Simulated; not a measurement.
Problem. Species: Md+. Configuration: [Rn] 5f13 7s1 (the NIST ground configuration). All-electron calculation, scalar-relativistic Kohn-Sham, revPBE, spin-polarised, spherical densities, point nucleus; open shells are filled with parallel spins first (spin-orbit coupling, left out, can overturn this in heavy ions). Program: a radial shooting solver on a logarithmic mesh with Libxc functionals. Some entries of the table are withheld. Estimate them.

| orbital | occ. | eigenvalue (eV) | <r^2> (bohr^2) | r(max) (bohr) |
|---|---|---|---|---|
| 1s up | 1 | -146702.7 | 0.0001975 | 0.006740 |
| 1s down | 1 | -146702.7 | 0.0001975 | 0.006740 |
| 2s up | 1 | -28468.01 | 0.002916 | 0.04142 |
| 2s down | 1 | -28468.01 | 0.002916 | 0.04142 |
| 2p up | 3 | -22700.76 | 0.002775 | 0.03660 |
| 2p down | 3 | -22700.75 | 0.002775 | 0.03660 |
| 3s up | 1 | -7397.105 | 0.01875 | 0.1182 |
| 3s down | 1 | -7396.959 | 0.01875 | 0.1182 |
| 3p up | 3 | -5832.016 | 0.02106 | 0.1237 |
| 3p down | 3 | -5831.859 | 0.02106 | 0.1237 |
| 3d up | 5 | -4682.278 | 0.01770 | 0.1016 |
| 3d down | 5 | -4682.152 | 0.01770 | 0.1016 |
| 4s up | 1 | -1986.008 | 0.08490 | 0.2622 |
| 4s down | 1 | -1985.912 | 0.08490 | 0.2622 |
| 4p up | 3 | -1477.768 | 0.1023 | 0.2855 |
| 4p down | 3 | -1477.689 | 0.1023 | 0.2855 |
| 4d up | 5 | -1039.571 | 0.1105 | 0.2879 |
| 4d down | 5 | -1039.482 | 0.1105 | 0.2879 |
| 4f up | 7 | -599.2872 | 0.1041 | 0.2458 |
| 4f down | 7 | -599.1452 | 0.1040 | 0.2458 |
| 5s up | 1 | -462.2710 | 0.3447 | 0.5324 |
| 5s down | 1 | -461.8480 | 0.3445 | 0.5324 |
| 5p up | 3 | -299.2297 | 0.4486 | 0.5984 |
| 5p down | 3 | -298.6922 | 0.4483 | 0.5982 |
| 5d up | 5 | -148.6237 | 0.6045 | 0.6662 |
| 5d down | 5 | -148.0041 | 0.6042 | 0.6659 |
| 6s up | 1 | -69.1627 | 1.683 | 1.116 |
| 6s down | 1 | -68.6045 | 1.685 | 1.116 |
| 6p up | 3 | -32.3619 | 2.835 | 1.374 |
| 6p down | 3 | -31.8521 | 2.821 | 1.374 |
| 5f up | 7 | (1) | 1.466 | 0.8042 |
| 5f down | 6 | (2) | 1.464 | 0.8039 |
| 7s up | 1 | -9.9318 | 13.31 | (3) |
| 7s down | 0 | -9.1171 | 13.27 | (4) |

Solution. 
(1) 5f up eigenvalue (eV): -12.5315
(2) 5f down eigenvalue (eV): -11.9006
(3) 7s up r(max) (bohr): 2.977
(4) 7s down r(max) (bohr): 2.996

Time and hardware: the run behind this took 0.41 s of wall time on one thread of Intel Xeon Platinum 8375C. The host was shared, so the time is rough.
